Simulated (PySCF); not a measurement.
# Removing the step error of a finite difference

System: C4H10GaN (SMILES CC#N.[CH3][GaH][CH3]), singlet, geometry from GFN2-xTB (such geometries of metal compounds can be far from the true shape), atoms displaced at random by about 0.03 Å a coordinate. Level: HF/STO-3G, gradient (PySCF). Sums are taken with unrounded values, so a last digit can differ.

Central differences of the energy along x of atom 15 gave a gradient component of -0.006242 Eh/bohr at step 0.05 and -0.009293 Eh/bohr at step 0.2 (atomic units).

Extrapolate to zero step.

The leading error of a symmetric difference goes as h², so A(h) = A0 + c h². Then c = (-0.009293 - (-0.006242))/(0.2² - 0.05²) = -0.0814 (atomic units) and A0 = -0.006242 - c × 0.05² = -0.006039 Eh/bohr. The analytic value from the same program and level is -0.006038 Eh/bohr: the smaller step missed it by -0.000204, the extrapolation by -0.000001.
